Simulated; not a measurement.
An input meant for 2,4,6-triphenyltriazine (C₂₁H₁₅N₃) (charge 0, singlet).

```yaml
crystal:
  periodic: [false, false, false]
  atoms:
    - {symbol: C, position_ang: [-2.058511, 5.202273, 0.110634]}
    - {symbol: C, position_ang: [-0.676795, 4.997394, 0.024562]}
    - {symbol: C, position_ang: [-0.161699, 3.701889, -0.003400]}
    - {symbol: C, position_ang: [-1.026995, 2.595255, 0.054974]}
    - {symbol: C, position_ang: [-0.482516, 1.219242, 0.025739]}
    - {symbol: N, position_ang: [0.846761, 1.071746, -0.060477]}
    - {symbol: C, position_ang: [1.294668, -0.191183, -0.084020]}
    - {symbol: C, position_ang: [2.755842, -0.407010, -0.179404]}
    - {symbol: C, position_ang: [3.632342, 0.690483, -0.242942]}
    - {symbol: C, position_ang: [5.008573, 0.484835, -0.333151]}
    - {symbol: C, position_ang: [5.524152, -0.815910, -0.360786]}
    - {symbol: C, position_ang: [4.656794, -1.912370, -0.297733]}
    - {symbol: C, position_ang: [3.279874, -1.711379, -0.207560]}
    - {symbol: N, position_ang: [0.502944, -1.271032, -0.026728]}
    - {symbol: C, position_ang: [-0.812294, -1.027963, 0.058289]}
    - {symbol: C, position_ang: [-1.728929, -2.188184, 0.124473]}
    - {symbol: C, position_ang: [-3.117995, -1.990558, 0.215177]}
    - {symbol: C, position_ang: [-3.979684, -3.085107, 0.277545]}
    - {symbol: C, position_ang: [-3.465527, -4.386420, 0.250148]}
    - {symbol: C, position_ang: [-2.083818, -4.589562, 0.159971]}
    - {symbol: C, position_ang: [-1.218447, -3.497941, 0.097378]}
    - {symbol: N, position_ang: [-1.349862, 0.199373, 0.087238]}
    - {symbol: D, position_ang: [-2.414163, 2.807548, 0.141420]}
    - {symbol: C, position_ang: [-2.924912, 4.104787, 0.168844]}
    - {symbol: H, position_ang: [-2.460993, 6.219463, 0.132354]}
    - {symbol: H, position_ang: [0.001745, 5.854151, -0.020987]}
    - {symbol: H, position_ang: [0.913267, 3.522204, -0.070410]}
    - {symbol: H, position_ang: [3.211508, 1.697812, -0.220173]}
    - {symbol: H, position_ang: [5.685187, 1.342913, -0.382344]}
    - {symbol: H, position_ang: [6.604271, -0.975470, -0.431647]}
    - {symbol: H, position_ang: [5.058213, -2.929684, -0.319209]}
    - {symbol: H, position_ang: [2.587588, -2.554324, -0.157508]}
    - {symbol: H, position_ang: [-3.500567, -0.968034, 0.235377]}
    - {symbol: H, position_ang: [-5.059408, -2.924623, 0.348023]}
    - {symbol: H, position_ang: [-4.143097, -5.244110, 0.299160]}
    - {symbol: H, position_ang: [-1.680337, -5.606059, 0.138441]}
    - {symbol: H, position_ang: [-0.137661, -3.636652, 0.026792]}
    - {symbol: H, position_ang: [-3.074395, 1.938969, 0.185936]}
    - {symbol: H, position_ang: [-4.005144, 4.263250, 0.236023]}
basis:
  gaussian: {orbitals: def2-SVP, fitting: {mean_field: def2-universal-jkfit}}
hamiltonian: {xc: {name: HF}}
```

```sh
$ dft run in.yaml --threads 2 --pin off --events-out ev --progress --plain --max-ram 32768MiB --backend cuda --devices 0, --max-vram 18GiB
```

Output, abridged:

```
Error: YAML parse error: error: line 26 column 16: `D` is not an element symbol (H … Og, case-exact)
  --> <input>:26:16
   |
24 |     - {symbol: C, position_ang: [-1.218447, -3.497941, 0.097378]}
25 |     - {symbol: N, position_ang: [-1.349862, 0.199373, 0.087238]}
26 |     - {symbol: D, position_ang: [-2.414163, 2.807548, 0.141420]}
   |                ^ `D` is not an element symbol (H … Og, case-exact)
27 |     - {symbol: C, position_ang: [-2.924912, 4.104787, 0.168844]}
28 |     - {symbol: H, position_ang: [-2.460993, 6.219463, 0.132354]}
   |
```

(1) What is wrong with this run?

Answers

(1) An element symbol is wrong. The program refused the input.

The run behind this (39 atoms in its input) lasted 0.05 s of wall time on one NVIDIA H100 GPU, with 2 threads of AMD EPYC 7R13. The host and GPU were shared, so the time is rough. The program was a development build.
